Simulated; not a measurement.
Input (SVWN5/def2-TZVPD):

Input:
```yaml
crystal:
  periodic: [false, false, false]
  atoms:
    - {symbol: Al, position_ang: [0.00014859, -0.10214327, 0.06835206]}
    - {symbol: C, position_ang: [-0.00216366, 1.48733853, -0.99529469]}
    - {symbol: H, position_ang: [-0.73084970, 2.18583221, -0.57908772]}
    - {symbol: H, position_ang: [-0.27443525, 1.22291216, -2.01903874]}
    - {symbol: H, position_ang: [0.99752483, 1.92570497, -0.97157135]}
    - {symbol: F, position_ang: [0.00209004, -1.43673534, 0.96143213]}
basis:
  gaussian:
    orbitals: def2-TZVPD
hamiltonian:
  xc: {name: SVWN5}
total_charge: 2
magnetization: {spin_polarized: true, initial_magnetization: 1}
```

End of the output:

```
integrals: 0.05 GiB planned
788 factors; their error is unknown
mean field: 0.52 GiB planned
mean field evaluation 1: about -10287.5321 eV, gradient 1.0e2 eV
mean field evaluation 2: about -10015.1467 eV, gradient 1.8e2 eV
mean field evaluation 4: about -10314.6525 eV, gradient 3.4e1 eV
mean field evaluation 8: about -10320.4363 eV, gradient 1.7e-1 eV
mean field evaluation 16: about -10320.4180 eV, gradient 1.4e-3 eV
mean field evaluation 32: about -10313.6822 eV, gradient 2.7e1 eV
mean field evaluation 64: about -10319.2588 eV, gradient 7.0e-1 eV
mean field -10320.41802148 eV, -379.2683668589 hartree, gradient 1.5e-6 eV, S^2 0.751780; 9 other end points of the search recorded, 0 dependent functions left out
reference -10320.41806395 eV, -379.2683684196 hartree; 15, 14 occupied and 132, 133 virtual orbitals, 788 factors
Total energy: -10320.41806395 eV, -379.2683684196 hartree
```

This state (charge 2, doublet) is run at the relaxed geometry of the species with charge 1 and multiplicity 1.
